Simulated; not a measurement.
Cost and result up the ladder for ZnMe(nPr) (C4H10Zn) (15 atoms). Charge 0, multiplicity 1. Geometry: PBE-D4/def2-SVP.

```xyz
15

Zn    0.4552    1.2933   -0.8794
C     1.6839    2.5401   -1.7386
H     2.4093    2.0097   -2.3908
H     2.2674    3.1155   -0.9895
H     1.1399    3.2724   -2.3716
C    -0.7806    0.0421   -0.0170
C    -0.1142   -1.1115    0.7515
C    -1.1142   -2.0667    1.4110
H    -1.4625   -0.3696   -0.7968
H    -1.4408    0.6203    0.6703
H     0.5661   -0.7058    1.5340
H     0.5442   -1.6946    0.0688
H    -1.7837   -2.5277    0.6543
H    -0.6082   -2.8893    1.9587
H    -1.7617   -1.5282    2.1351
```

The program on 4 threads of Intel Xeon 6975P-C on a shared host. Times are rough, and most runs start from the orbitals of an earlier one. PBE0-D4/def2-TZVP serves as the yardstick here, not as an exact answer. Differences are given only for rows in sets of like size (and for xTB, whose basis is part of the method), since another set adds its own error. Binding counts from free atoms at the same level (Zn singlet, C triplet, H doublet; other spins of the atoms weren't run), without zero-point energy or a counterpoise term.

Correlated methods freeze 13 core orbitals.

Correlated methods converge slowly with the basis.

| level | functions | wall time | binding energy per atom (eV) | difference from PBE0-D4/def2-TZVP (eV) |
| --- | --- | --- | --- | --- |
| PBE-D4/def2-SVP | 137 | 0.7 s | 3.83 | – |
| PBE0-D4/def2-SVP | 137 | 0.9 s | 3.80 | – |
| BLYP-D4/def2-TZVP | 232 | 1.1 s | 3.69 | -0.06 |
| HF/def2-TZVP | 232 | 1.1 s | 2.81 | -0.94 |
| PBE-D4/def2-TZVP (with forces) | 232 | 1.4 s | 3.79 | 0.04 |
| PBE0-D4/def2-TZVP | 232 | 1.8 s | 3.75 | 0.00 |
| r2SCAN-D4/def2-TZVP | 232 | 1.9 s | 3.75 | 0.00 |
| CCSD(T)/def2-TZVP | 232 | 36 s | 3.61 | -0.14 |
